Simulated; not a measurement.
Kinetic energies: the exact non-interacting value of the Kohn-Sham orbitals and orbital-free approximations, as 100 (|E| - |E exact|)/|E exact|, negative where the magnitude is too small. Species: Rb [Kr] 5s1; C2+ [He] 2s2; Hg [Hg]; Rg [Rn] 5f14 6d10 7s1. Calculated with a radial shooting solver on a logarithmic mesh with Libxc functionals: non-relativistic Kohn-Sham, PBE, spin-polarised, spherical densities, point nucleus. Every spin shell is full or empty, so the densities are truly spherical. Functionals are evaluated on that one density, not self-consistently.

| functional | Rb | C2+ | Hg | Rg |
|---|---|---|---|---|
| exact (hartree) | 2938.12 | 36.3762 | 18408.3 | 40074.9 |
| Thomas-Fermi | -5.81 | -10.48 | -4.62 | -4.14 |
| TF + vW | +40.11 | +80.20 | +30.78 | +27.55 |
| TF + vW/9 | -0.71 | -0.41 | -0.69 | -0.62 |
| TF + vW/5 | +3.37 | +7.65 | +2.46 | +2.20 |
| LC94 | +0.05 | -0.39 | +0.02 | +0.04 |
| APBEK | +0.13 | -0.37 | +0.04 | +0.05 |
| Thakkar | -0.48 | -0.19 | -0.78 | -0.86 |
| Pearson | -1.04 | -4.56 | -0.84 | -0.74 |
| LKT | +21.55 | +51.83 | +15.91 | +14.08 |
| PG1 | +17.02 | +44.54 | +12.40 | +10.94 |
| Ernzerhof | -0.37 | +1.58 | -0.48 | -0.45 |

Timing: 4 timed runs behind this took 0.06 to 0.3 s of wall time each, on one thread (processor not recorded).
